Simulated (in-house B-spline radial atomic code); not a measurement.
Ionisation energies along the 2-electron series, configuration 1s2, as differences of self-consistent energies. Dirac energy differences include first-order Breit, QED and recoil terms. NIST's values go from ground level to ground level; the uncertainty of those that are theory runs from under 0.1 % in few-electron ions to several per cent in heavy many-electron ones. Computed with an all-electron radial atomic-structure program (B-spline basis): Dirac-Hartree-Fock, average of the configuration, finite nuclei.

```
  ion  configuration after  ionisation energy (eV)  IE/(q+1)² (eV)  -ε less Coulomb ΔSCF (eV)  Breit and QED recoil part (eV)  tabulated value (eV)    tabulated kind  computed minus tabulated (eV)
Au77+                  1s1                 91510.1          15.041                     2.1234                         -351.83               91515.8  tabulated theory                             -6
Hg78+                  1s1                 94118.9          15.081                      2.146                            -367               94124.7  tabulated theory                             -6
Tl79+                  1s1                       ?               ?                          ?                               ?                     ?  tabulated theory                              ?
Pb80+                  1s1                 99485.6          15.163                     2.1937                         -398.85               99491.8  tabulated theory                             -6
Bi81+                  1s1                102245.4          15.206                     2.2188                         -415.56              102251.8  tabulated theory                             -6
Po82+                  1s1                       ?               ?                          ?                               ?                     ?  tabulated theory                              ?
At83+                  1s1                107923.3          15.295                     2.2718                         -450.59                107930  tabulated theory                             -7
Rn84+                  1s1                110839.4          15.341                     2.2996                         -468.95              110846.3  tabulated theory                             -7
Fr85+                  1s1                       ?               ?                          ?                               ?                     ?  tabulated theory                              ?
Ra86+                  1s1                116846.2          15.437                     2.3588                          -507.4              116853.5  tabulated theory                             -7
```

Problem. Fill in the row of Tl79+.

Solution. ionisation energy (eV): 96777.2; IE/(q+1)² (eV): 15.121; -ε less Coulomb ΔSCF (eV): 2.1694; Breit and QED recoil part (eV): -382.67; tabulated value (eV): 96783.2; computed minus tabulated (eV): -6.

Problem. Fill in the row of Po82+.

Solution. ionisation energy (eV): 105056.9; IE/(q+1)² (eV): 15.25; -ε less Coulomb ΔSCF (eV): 2.2448; Breit and QED recoil part (eV): -432.8; tabulated value (eV): 105064.3; computed minus tabulated (eV): -7.

Problem. Fill in the row of Fr85+.

Solution. ionisation energy (eV): 113814.8; IE/(q+1)² (eV): 15.389; -ε less Coulomb ΔSCF (eV): 2.3287; Breit and QED recoil part (eV): -487.87; tabulated value (eV): 113821.9; computed minus tabulated (eV): -7.

Time and hardware: 20 timed runs behind this needed 0.05 to 0.21 s of wall time each (median 0.12 s), on one thread (processor not recorded).
